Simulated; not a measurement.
Ligand exchange: C3H9FSi + C2H8SeSi → C2H9FSi2 + C3H8Se

Gas-phase species: C3H9FSi `CC[SiH](C)F`, singlet; C2H8SeSi `CC[Se][SiH3]`, singlet; C2H9FSi2 `CC[SiH](F)[SiH3]`, singlet; C3H8Se `CC[Se]C`, singlet. The partners trade CH3 for SiH3: Si–CH3 and Se–SiH3 bonds give way to Si–SiH3 and Se–CH3.

Shapes, held fixed at every level: PBE0-D4/def2-TZVP. Flexible molecules stand in one conformer, not always the lowest. Programs: an electronic-structure code. The zero-point and thermal change to 298 K, harmonic and unscaled (PBE0-D4/def2-TZVP), is -0.1 kJ/mol.

```csv
level,kind,ΔH(298 K) (kJ/mol),less CCSD(T)/def2-TZVPP
HF/def2-TZVPP,Hartree–Fock,+122.1,+8.0
SPW92/def2-TZVPP,LDA,+109.6,-4.5
r2SCAN-D4/def2-TZVPP,meta-GGA,+117.6,+3.5
r2SCAN0-D4/def2-TZVPP,global hybrid,+121.1,+7.0
wB97X-V/def2-TZVPP,range-separated hybrid,+113.4,-0.7
MP2/def2-TZVPP,perturbation theory,+123.4,+9.3
CCSD(T)/def2-TZVPP,coupled cluster or CI,+114.1,0.0
```

The highest level, CCSD(T)/def2-TZVPP, gives ΔH(298 K) = +114.1 kJ/mol; the levels span +109.6 to +123.4. The column of differences is taken from that level and isn't an error. No measured value is set beside it here. Relativity is left out for Se. Outer-core shells of Se are correlated, in sets that cover them unevenly.

Timing: 24 timed runs behind this (inputs of 12 to 14 atoms) needed 0.6 s to 8 min of wall time each (median 6.3 s), on 4 threads of various AMD EPYC, Arm Neoverse and Intel Xeon processors (where recorded). Some hosts were shared, and the program was a development build.
